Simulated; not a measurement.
Isolated molecules relaxed with PBE0-D4/def2-TZVP; ΔE leaves out vibrations. CCSD(T)/CBS is the MP2 limit (def2-TZVPP, def2-QZVPP) plus CCSD(T) − MP2 in def2-TZVPP, frozen cores. DFT in def2-TZVPP. B3LYP here is the variant with VWN-RPA as its local correlation; programs differ in this. One conformer a species, not always the lowest.

Reaction (formal exchange of groups at the Si–C bond): `BOC([SiH3])[SiH3]` + `C=NBC` → `C=NB(C)[SiH3]` + `BOC[SiH3]`

`BOC([SiH3])[SiH3]`:

Cartesian coordinates in Å:
```
B 0.682 0.148 2.282
O 0.368 -0.473 1.135
C -0.026 0.245 -0.045
Si -1.794 -0.257 -0.497
Si 1.236 -0.099 -1.413
H 0.996 -0.549 3.201
H 0.638 1.349 2.349
H -0.022 1.326 0.156
H -2.698 0.037 0.646
H -2.219 0.526 -1.687
H -1.847 -1.707 -0.811
H 2.588 0.310 -0.951
H 0.856 0.690 -2.615
H 1.242 -1.545 -1.749
```

`C=NBC`:

```xyz
10

C     0.940   -0.586   -1.776
N     0.665   -0.288   -0.604
B     0.364    0.037    0.681
C    -1.078    0.494    1.114
H     1.298    0.164   -2.489
H     0.838   -1.611   -2.148
H     1.266   -0.045    1.471
H    -1.465   -0.177    1.888
H    -1.795    0.524    0.292
H    -1.033    1.488    1.572
```

`C=NB(C)[SiH3]`:

```xyz
13

C     0.807   -0.721   -2.198
N     0.295   -0.401   -1.112
B    -0.231   -0.037    0.079
C    -1.737   -0.328    0.455
Si    1.035    0.907    1.349
H     1.292   -1.691   -2.337
H     0.793   -0.043   -3.056
H    -1.789   -0.940    1.361
H    -2.287   -0.839   -0.338
H    -2.257    0.606    0.689
H     1.147    0.160    2.636
H     0.526    2.269    1.684
H     2.407    1.058    0.788
```

`BOC[SiH3]`:

Z-matrix (Å, degrees):
```
C
O 1 1.424
Si 1 1.893 2 110.3
H 1 1.094 2 107.9 3 120.2
H 1 1.097 2 110.5 3 -122.4
B 2 1.340 1 122.3 3 113.9
H 3 1.484 1 110.2 2 58.9
H 3 1.486 1 109.3 2 -61.6
H 3 1.488 1 108.5 2 178.9
H 6 1.196 2 116.8 1 -179.0
H 6 1.203 2 120.2 1 1.1
```

```tsv
level	ΔE (kJ/mol)	difference from CCSD(T)/CBS
PBE-D4	-11.7	-10.1
ωB97M-V	2.1	3.7
B2PLYP	-3.5	-1.9
r2SCAN	-7.6	-6.0
B3LYP	-6.9	-5.3
HF/def2-TZVPP	1.9	3.5
SCS-MP2/def2-TZVPP	1.3	2.9
CCSD(T)/def2-TZVPP	-2.7	-1.1
HF/CBS(def2)	2.4	4.0
MP2/CBS(def2)	2.1	3.7
CCSD(T)/CBS	-1.6	0
```

Largest T1 diagnostic among the species: 0.015.

From PBE to PBE0 (25 % exact exchange), in def2-TZVPP and without D4, ΔE moves by +3.2 kJ/mol. The D4 term adds +3.7 kJ/mol with B3LYP and +1.9 kJ/mol with PBE0; it sums over pairs of atoms, weighted by their polarisabilities, and B3LYP, whose exchange is more repulsive, gets the larger term.

CCSD(T)/CBS has its own doubt, a few kJ/mol and more with outer-core shells, so smaller differences from it don't rank the levels.

Wall-clock times of runs on species here (10 to 14 atoms): PBE-D4/def2-TZVPP single point (4 runs), 1.4 to 4 s each; PBE0-D4/def2-TZVPP single point (4 runs), 1.4 to 4.6 s each; wB97M-V/def2-TZVPP single point (4 runs), 4.9 to 16 s each; MP2/def2-QZVPP single point (4 runs), 12 to 37 s each; PBE0-D4/def2-TZVP vibrational analysis (3 runs), 61 s to 3.8 min each; CCSD(T)/def2-TZVPP single point (4 runs), 22 s to 17 min each. They ran on 2 to 4 threads of various Arm Neoverse and Intel Xeon processors. The hosts were shared, and the program was a development build.
